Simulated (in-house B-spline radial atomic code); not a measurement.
Ionisation energies along the 53-electron series, configuration [Kr] 4d10 4f7, as differences of self-consistent energies. Dirac energy differences include first-order Breit, QED and recoil terms. NIST's values go from ground level to ground level; the uncertainty of those that are theory runs from under 0.1 % in few-electron ions to several per cent in heavy many-electron ones. Computed with a B-spline radial code for spherical atoms: Dirac-Hartree-Fock, average of the configuration, finite nuclei.

```
  ion  configuration after  ionisation energy (eV)  IE/(q+1)² (eV)  Breit and QED recoil part (eV)  tabulated value (eV)    tabulated kind  computed minus tabulated (eV)
 W21+        [Kr] 4d10 4f6                   589.7          1.2184                        0.079477                 594.5    semi-empirical                           -4.8
Re22+        [Kr] 4d10 4f6                   640.0          1.2098                        0.073546                   670  tabulated theory                          -30.0
Os23+        [Kr] 4d10 4f6                   692.1          1.2016                        0.066264                   720  tabulated theory                          -27.9
Ir24+        [Kr] 4d10 4f6                   746.0          1.1936                        0.057602                   770  tabulated theory                          -24.0
Pt25+        [Kr] 4d10 4f6                   801.6          1.1858                        0.047521                   820  tabulated theory                          -18.4
Au26+        [Kr] 4d10 4f6                   859.0          1.1783                        0.035988                   870  tabulated theory                          -11.0
Hg27+        [Kr] 4d10 4f6                   918.2          1.1711                        0.022966                   930  tabulated theory                          -11.8
Tl28+        [Kr] 4d10 4f6                   979.1          1.1642                       0.0084177                   990  tabulated theory                          -10.9
Pb29+        [Kr] 4d10 4f6                       ?               ?                               ?                     ?  tabulated theory                              ?
Bi30+        [Kr] 4d10 4f6                  1106.1           1.151                       -0.025415                  1120  tabulated theory                          -13.9
Po31+        [Kr] 4d10 4f6                  1172.2          1.1448                        -0.04478                  1180  tabulated theory                           -7.8
At32+        [Kr] 4d10 4f6                  1240.1          1.1388                        -0.06582                  1250  tabulated theory                           -9.9
Rn33+        [Kr] 4d10 4f6                       ?               ?                               ?                     ?  tabulated theory                              ?
Fr34+        [Kr] 4d10 4f6                       ?               ?                               ?                     ?  tabulated theory                              ?
Ra35+        [Kr] 4d10 4f6                  1454.1           1.122                        -0.13944                  1460  tabulated theory                           -5.9
```

Problem. Fill in the row of Pb29+.

Solution. ionisation energy (eV): 1041.7; IE/(q+1)² (eV): 1.1575; Breit and QED recoil part (eV): -0.0076967; tabulated value (eV): 1050; computed minus tabulated (eV): -8.3.

Problem. Fill in the row of Rn33+.

Solution. ionisation energy (eV): 1309.7; IE/(q+1)² (eV): 1.133; Breit and QED recoil part (eV): -0.088598; tabulated value (eV): 1310; computed minus tabulated (eV): -0.3.

Problem. Fill in the row of Fr34+.

Solution. ionisation energy (eV): 1381.0; IE/(q+1)² (eV): 1.1274; Breit and QED recoil part (eV): -0.11312; tabulated value (eV): 1380; computed minus tabulated (eV): 1.0.

Where a p, d or f electron is removed, the computed value is a mean over both j, so part of the spin-orbit splitting enters the gap to the tabulated one, beside averaging over terms, missing correlation and the tabulated value's own uncertainty.

Time and hardware: 30 timed runs behind this took 0.6 to 1.6 s of wall time each (median 0.99 s), on one thread (processor not recorded).
